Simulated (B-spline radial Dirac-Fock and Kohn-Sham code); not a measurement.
## Magnetic form factor of the 5f shell of No³⁺

System: No³⁺, configuration [Rn] 5f13, inside a Watson sphere of charge -3 and radius 1.6 Å (a model of the Madelung potential; inside it an electron's potential energy is raised by 27.0 eV).

The computed values come from an atomic code on a B-spline grid: Dirac-Fock orbitals of the configuration average with a finite nucleus. ⟨j_K⟩ is the integral of the 5f radial density with the spherical Bessel function j_K(4πsr), s = sin θ/λ.

Hund's rules give S = 1/2, L = 3, J = 7/2 for 5f13, so g = 1.143, and the dipole approximation is F = ⟨j0⟩ + C₂⟨j2⟩ with C₂ = (2 − g)/g = 0.750.

| s (Å⁻¹) | ⟨j0⟩ | ⟨j2⟩ | ⟨j4⟩ | ⟨j6⟩ | F (dipole) |
| --- | --- | --- | --- | --- | --- |
| 0 | 1.0000 | 0.0000 | 0.0000 | 0.0000 | 1.0000 |
| 0.04 | 0.9860 | 0.0056 | 0.0000 | 0.0000 | 0.9902 |
| 0.05 | 0.9782 | 0.0087 | 0.0000 | 0.0000 | 0.9847 |
| 0.06 | 0.9688 | 0.0124 | 0.0001 | 0.0000 | 0.9781 |
| 0.08 | 0.9453 | 0.0216 | 0.0002 | 0.0000 | 0.9614 |
| 0.09 | 0.9313 | 0.0270 | 0.0004 | 0.0000 | 0.9516 |
| 0.11 | 0.8995 | 0.0391 | 0.0008 | 0.0000 | 0.9288 |
| 0.14 | 0.8432 | 0.0600 | 0.0019 | 0.0001 | 0.8882 |
| 0.17 | 0.7789 | 0.0829 | 0.0039 | 0.0002 | 0.8411 |
| 0.21 | 0.6854 | 0.1142 | 0.0080 | 0.0005 | 0.7711 |
| 0.26 | 0.5643 | 0.1507 | 0.0157 | 0.0013 | 0.6773 |
| 0.32 | 0.4245 | 0.1855 | 0.0285 | 0.0034 | 0.5636 |
| 0.39 | 0.2825 | 0.2096 | 0.0464 | 0.0075 | 0.4397 |
| 0.47 | 0.1566 | 0.2156 | 0.0675 | 0.0146 | 0.3182 |
| 0.58 | 0.0463 | 0.1947 | 0.0917 | 0.0273 | 0.1924 |
| 0.72 | -0.0135 | 0.1435 | 0.1078 | 0.0445 | 0.0941 |
| 0.88 | -0.0201 | 0.0821 | 0.1058 | 0.0599 | 0.0415 |
| 1.08 | 0.0018 | 0.0275 | 0.0836 | 0.0680 | 0.0224 |
| 1.32 | 0.0236 | -0.0008 | 0.0492 | 0.0626 | 0.0229 |

Radial moments of the shell: ⟨r²⟩ = 1.200, ⟨r⁴⟩ = 2.904, ⟨r⁶⟩ = 13.92 in powers of bohr.
